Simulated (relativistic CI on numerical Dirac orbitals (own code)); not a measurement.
# One change at a time: Cm LXXXVII

Base calculation: Dirac-Coulomb-Breit CI, KLI orbitals optimised for each configuration, model QED (radiative potential, 1s self-energy scaled to tabulated hydrogen-like ionisation energies), unscaled Slater integrals.

Configuration list (outside the closed core 1s2): 2s2 2p6, 2s2 2p5 3s, 2s2 2p5 3p, 2s2 2p5 3d, 2s 2p6 3s, 2s 2p6 3p, 2s 2p6 3d, 2s2 2p5 4s, 2s2 2p5 4p, 2s2 2p5 4d, 2s2 2p5 4f, 2s2 2p4 3s2, 2s2 2p4 3s 3p, 2s2 2p4 3s 3d, 2s2 2p4 3p2, 2s2 2p4 3p 3d. Levels of other configurations are missing.

Variants: (1) Breit term removed; (2) configuration mixing switched off. Shifts of the energy above 2s2 2p6 1S_0, in eV, for the lowest level and the first level of each name with at least 55 % of one term (blank where a level changes its place among those of its configuration and J or its character, or is not in the variant):

```csv
Level,Base,Δ(1),Δ(2)
2s2 2p6 1S_0,0.0,0.0,0.0
2s2 2p5 3s 3P°_2,13935.9,+43.0,-0.2
2s2 2p5 3s 1P°_1,13948.6,+41.9,-0.1
2s2 2p5 3p 3D_3,15522.7,+46.7,-0.8
2s2 2p5 3p 1P_1,15524.1,+45.1,-0.5
2s2 2p5 3p 3P_2,15542.5,+42.3,-0.8
2s2 2p5 3p 1S_0,15626.9,+37.9,+0.3
2s2 2p5 3d 3P°_0,15745.4,+37.6,-0.3
2s2 2p5 3d 3P°_1,15758.2,+45.1,-0.4
2s2 2p5 3d 3F°_4,16036.7,+56.3,-0.8
2s2 2p5 3d 3D°_3,16061.7,+51.8,-0.8
2s2 2p5 3d 1P°_1,16099.0,+54.4,-0.4
2s2 2p5 3s 3P°_0,18771.6,+91.2,0.0
2s2 2p5 3s 3P°_1,18774.6,+94.9,-0.6
```

At this charge energies of transitions that change n are usually good to better than 1 %, and those within a shell (Δn = 0) to a few per cent.

Ionisation energy from the two ground configurations alone: base 27729.9 eV; Breit term removed 27788.6 eV. The NIST ASD value (theoretical) is 27740 eV.

LS names give the leading component of a level, which can be under half, so a name can repeat, a term be missing and a line seem to break the LS rules.

Timing: 3 timed runs behind this took 0.36 to 0.83 s of wall time each, on one thread (processor not recorded).
